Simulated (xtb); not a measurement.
C6H15In (SMILES C[CH2][In]([CH2]C)[CH2]C), singlet, at a GFN2-xTB geometry (such geometries of metal compounds can be far from the true shape).

The xtb input:
```
$ xtb coord --gfn 0 --json

# file coord
$coord
      0.1445595510      -0.4195252657       0.0131058554  in
      3.8299591862       0.2980329590      -2.1456948572  c
      4.4624405234       3.0850220802      -2.4768279378  c
      3.6673302251      -0.6251922290      -3.9883943347  h
      5.3357742016      -0.6653613246      -1.1060460805  h
      4.6486353330       4.0170929439      -0.6468121887  h
      2.9867157116       4.0497580127      -3.5436574391  h
      6.2435847613       3.3242233863      -3.4956378542  h
     -0.7338504418      -4.4490983011       1.3197755981  c
     -3.3801956380      -4.6244685326       2.4374211576  c
      0.6777959304      -5.0083750687       2.7219677271  h
     -0.5412392750      -5.7281364306      -0.2920402784  h
     -4.8022824257      -4.1237517320       1.0297385049  h
     -3.5846692770      -3.3355974589       4.0352835988  h
     -3.7873740945      -6.5365264390       3.1036196687  h
     -2.7530692932       2.6353117845       0.9784350485  c
     -2.1652844007       5.2013249121      -0.1796946052  c
     -2.8417942402       2.7799172370       3.0385681335  h
     -4.5942171354       1.9563488160       0.3288579826  h
     -2.0964302452       5.0779029872      -2.2368478567  h
     -0.3464505958       5.9070985968       0.4846788084  h
     -3.6087964876       6.5905872705       0.3240488564  h
$end
```

Q: What does this run give for the HOMO-LUMO gap, partial charges in atom order, total energy?

A: 
- HOMO-LUMO gap: 2.68 eV
- partial charges in atom order: In1 0.33, C2 -0.29, C3 -0.30, H4 0.10, H5 0.10, H6 0.10, H7 0.10, H8 0.10, C9 -0.30, C10 -0.30, H11 0.10, H12 0.10, H13 0.10, H14 0.10, H15 0.10, C16 -0.29, C17 -0.31, H18 0.10, H19 0.10, H20 0.10, H21 0.10, H22 0.10
- total energy: -22.2522 Eh
